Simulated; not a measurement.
Results of a calculation; reference values are marked as such.
Rf2+, configuration [Rn] 5f14 6d0.5 7s1.5 (fractional occupations, a model configuration). Code: a radial shooting solver on a logarithmic mesh with Libxc functionals. Model: scalar-relativistic Kohn-Sham, BLYP, spin-unpolarised, spherical densities, finite nucleus; Fermi nuclear charge, rms radius 5.95 fm (estimated from 0.836 A^(1/3) + 0.57 fm).

Radial electron density D(r) = 4 pi r^2 rho(r):

r (bohr),D(r) (e/bohr)
0.001442,64.01
0.001679,74.28
0.00197,86.05
0.002293,97.94
0.002691,110.8
0.003133,123.0
0.003677,134.9
0.00428,144.7
0.005023,152.5
0.005847,156.8
0.006862,157.4
0.007988,154.5
0.009374,148.4
0.01091,141.6
0.01281,136.2
0.01491,135.6
0.0175,142.5
0.02037,156.9
0.0239,177.8
0.02783,197.7
0.03265,211.0
0.03801,210.7
0.04461,197.0
0.05193,179.0
0.06095,168.3
0.07095,174.6
0.08326,194.4
0.09693,208.7
0.1137,201.2
0.1324,173.1
0.1554,144.1
0.1809,138.3
0.2123,152.1
0.2471,158.4
0.29,137.2
0.3376,99.80
0.3962,68.70
0.4613,58.97
0.5413,59.68
0.6302,56.99
0.7395,47.21
0.8609,36.07
1.01,26.40
1.176,19.34
1.38,13.17
1.607,8.377
1.886,4.769
2.195,2.711
2.576,1.553
2.999,0.9413
3.519,0.5183
4.097,0.2489
4.808,0.08917
5.597,0.02487
6.568,0.004485
7.646,0.0005935

D(r) has 5 maxima, at r = 0.00649, 0.0351, 0.101, 0.239, 0.550 bohr, and minima at 0.0141, 0.0624, 0.174, 0.476 bohr, inside which lie 1.81, 10.69, 30.35, 63.16 electrons.

Cost: the calculation behind this needed 0.21 s (wall time) on one thread of Arm Neoverse V1. The host was shared with other jobs, which can slow a run.
